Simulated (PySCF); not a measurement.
Unknowns

No solvent, one computed conformer, non-relativistic, averaged over atoms made equivalent by symmetry, fast rotation or ring inversion. Geometry: GFN2-xTB; shielding tensors at PBE0/pcSseg-1 (GIAO); PySCF 2.14.

δ = σ(ref) − σ, references computed at the same level: TMS for ¹H, ¹³C. Splittings of carbon signals by F and P are missing where no couplings were computed. Where no couplings were computed, multiplicities follow the n + 1 count of equivalent neighbours, and m marks all less simple cases (inequivalent or close neighbours, rings, F or P nearby). Shifts are as computed. Against solution values, carbons near 30 ppm lie about +3 ppm off and those near 130 ppm about +5 ppm. Of 1211 compounds with measured shifts, 218 miss one by over three times the rms of a fit or turn the order of signals round; such compounds aren't used in these exercises.

(1) C7H13FOSi. ¹H NMR (400 MHz, computed): δ 6.58 (m, 1H), 4.36 (s, 3H), 1.46 (s, 9H). ¹³C{¹H} NMR (computed): δ 200.2 (C), 162.4 (C), 131.4 (CH), 40.2 (C), 28.9 (CH3). Give a structure.

(2) C7H11NSi2. ¹H NMR (400 MHz, computed): δ 7.45 (m, 1H), 7.20 (d, 1H), 6.82 (d, 1H), 4.97 (s, 6H), 3.62 (s, 2H). ¹³C{¹H} NMR (computed): δ 141.6, 137.2, 135.4, 122.3, 115.1, 109.8, 26.4. Identify the compound.

(3) C7H13FOSi. ¹H NMR (500 MHz, computed): δ 4.30 (s, 3H), 4.12 (sept, 1H), 2.02 (s, 3H), 1.08 (d, 6H). ¹³C{¹H} NMR (computed): δ 194.2 (C), 167.7 (C), 120.0 (C), 37.4 (CH), 21.7 (CH3), 18.9 (CH3). What is it?

Answers

(1) `CC(C)(C)/C([SiH3])=C\C(=O)F`. The formula gives 2 degrees of unsaturation (no ring in the answer). 5 carbon signals for 7 carbons: some carbons are equivalent by symmetry or fast rotation. Carbon types of the structure: 3 × C, 1 × CH, 3 × CH3, leaving 3 H on heteroatoms. δC 200.2: β carbon of a C=C–C=O unit; conjugation with the carbonyl draws π density from the β position. δC 162.4: carbonyl carbon. δC 131.4: α carbon of a C=C–C=O unit; as expected for a trigonal carbon in a double bond. δH 6.58: hydrogen on an α carbon of a C=C–C=O unit; olefinic region.

This is the structure that produced the data.

(2) SMILES N([SiH3])([SiH3])C1=CC=CC2=C1C2. Rings plus π bonds: 5 (2 rings in the answer). 7 carbon signals for 7 carbons: no two carbons are equivalent. Carbon types of the structure: 3 × C, 3 × CH, 1 × CH2, leaving 6 H on heteroatoms. δC 141.6: aromatic carbon bearing nitrogen; the electronegative substituent deshields the carbon that carries it. δC 137.2, 122.3, 109.8: aromatic CH. δC 135.4, 115.1: substituted aromatic carbon. δH 7.45, 7.20, 6.82: hydrogen on an aromatic CH.

The shifts were computed for this structure.

(3) SMILES CC(/C(C)=C(/[SiH3])C(=O)F)C. The formula gives 2 degrees of unsaturation (no ring in the answer). 6 carbon signals for 7 carbons: some carbons are equivalent by symmetry or fast rotation. Carbon types of the structure: 3 × C, 1 × CH, 3 × CH3, leaving 3 H on heteroatoms. δC 194.2: β carbon of a C=C–C=O unit; conjugation with the carbonyl draws π density from the β position. δC 167.7: carbonyl carbon. δC 120.0: α carbon of a C=C–C=O unit; the olefinic region. δC 37.4: allylic sp3 CH; aliphatic region, no heteroatom directly attached.

This is the structure that produced the data.

Time and hardware: 3 timed runs behind this (PBE0/pcSseg-1 NMR shielding; inputs of 21 to 23 atoms) took 70 s to 3.5 min of wall time each, on one thread of Arm Neoverse V1 (where recorded). Some hosts were shared with other jobs, which can slow a run.
